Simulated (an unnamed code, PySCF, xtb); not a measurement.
Breaking the B1–H2 bond in C2H5B (SMILES BC=C) (multiplicity 1 held, fragments rigid). Energies count from the point at 1.194 Å.
Geometry at that point (charge 0, multiplicity 1):
```xyz
8

B     -0.19234     0.13481     1.34229
H     -0.50441     1.28521     1.41150
H     -0.13703    -0.51541     2.34022
C      0.12717    -0.46654    -0.03329
C      0.06087     0.27672    -1.14769
H      0.41542    -1.50959    -0.14141
H      0.28057    -0.11862    -2.13458
H     -0.22108     1.32325    -1.10132
```

```
level                                  energy at R = 3.821 Å (kJ/mol)  cost
-------------------------------------  ------------------------------  ----
GFN2-xTB                                                        513.9     -
R-HF/3-21G                                                      757.0     -
R-HF/6-31G*                                                     748.2     -
R-HF/cc-pVTZ                                                    692.1     -
U-HF/cc-pVTZ                                                    368.1     -
R-PBE/cc-pVTZ                                                   530.1    ×1
U-PBE/cc-pVTZ                                                   442.9     -
R-r2SCAN/cc-pVTZ                                                563.3    ×2
U-r2SCAN/cc-pVTZ                                                438.4     -
U-B3LYP/6-31G*                                                  463.7     -
R-B3LYP/cc-pVTZ                                                 571.2  ×0.8
U-B3LYP/cc-pVTZ                                                 457.3     -
R-wB97X-V/cc-pVTZ                                               651.3    ×2
U-wB97X-V/cc-pVTZ                                               465.8     -
R-MP2/6-31G*                                                    595.9     -
R-MP2/cc-pVTZ                                                   611.6     -
U-MP2/cc-pVTZ                                                   457.5     -
R-SCS-MP2/cc-pVTZ                                               595.4     -
U-SCS-MP2/cc-pVTZ                                               470.1     -
R-CCSD/cc-pVTZ                                                  499.0     -
U-CCSD/cc-pVTZ                                                  458.1     -
R-CCSD(T)/cc-pVTZ                                               396.6   ×10
U-CCSD(T)/cc-pVTZ                                               459.5     -
CASSCF(2,2)/cc-pVTZ                                             405.2     -
SC-NEVPT2 on CASSCF(2,2)/cc-pVTZ                                442.7     -
FIC-NEVPT4(SD) on CASSCF(2,2)/cc-pVTZ                           454.4     -
FIC-MRCISD on CASSCF(2,2)/cc-pVTZ                               447.7     -
FIC-MRCISD+Q on CASSCF(2,2)/cc-pVTZ                             455.2     -
```

The rows run from 368.1 (U-HF/cc-pVTZ) to 757.0 kJ/mol (R-HF/3-21G). In cc-pVTZ the value moves U-HF 368.1, U-MP2 457.5, U-CCSD 458.1, U-CCSD(T) 459.5, a shift of 91.4 from U-HF to U-CCSD(T). Restricted coupled cluster fails at this stretch: R-CCSD ends too high (499.0) and R-CCSD(T) too low (396.6) beside 455.2 from FIC-MRCISD+Q, a breakdown of the method on a closed-shell reference and not the bond's true energy. The 4 U-functionals in cc-pVTZ without D3 or D4 span 27.3, from U-r2SCAN to U-wB97X-V.

Restricted levels (R-, RO-) in cc, def2 and unpolarised 6-31G sets keep to the state of the molecule at rest. Unrestricted levels (U-) break spin symmetry where that is lower. Active spaces are followed from a long bond inwards. Levels need not reach the same state.

Cores are frozen in the correlated methods. Rows in 3-21G, 6-31G* carry no dispersion term and start afresh at each structure (6-31G* with six Cartesian d functions). MP2/6-31G* freezes PySCF's default core.

Doubts at one or more of the structures used: a restricted determinant that unrestricted orbitals would lower (R-HF/3-21G, R-HF/6-31G*, R-HF/cc-pVTZ, R-PBE/cc-pVTZ, R-r2SCAN/cc-pVTZ, R-B3LYP/cc-pVTZ, R-wB97X-V/cc-pVTZ, R-MP2/6-31G*, R-MP2/cc-pVTZ, R-SCS-MP2/cc-pVTZ, R-CCSD/cc-pVTZ, R-CCSD(T)/cc-pVTZ); a spin-contaminated determinant (U-HF/cc-pVTZ, U-PBE/cc-pVTZ, U-r2SCAN/cc-pVTZ, U-B3LYP/6-31G*, U-B3LYP/cc-pVTZ, U-wB97X-V/cc-pVTZ, U-MP2/cc-pVTZ, U-SCS-MP2/cc-pVTZ, U-CCSD/cc-pVTZ, U-CCSD(T)/cc-pVTZ); other coupled-cluster roots lie near (R-CCSD/cc-pVTZ, R-CCSD(T)/cc-pVTZ); T1 above 0.05 (R-CCSD/cc-pVTZ, R-CCSD(T)/cc-pVTZ).

Run with the unnamed code (Gaussian basis) for Hartree–Fock, density functionals and correlated methods; PySCF for 3-21G rows, 6-31G* rows; xtb for the GFN methods. Values without a source in brackets are computed. The GFN methods have no spin term and hold the electronic entropy of 300 K.

Costs are rough ratios of core time to R-PBE/cc-pVTZ (about 5 s over the structures, on one shared machine); a dash marks a level with no comparable run of its own.

The unnamed code is an electronic-structure program.
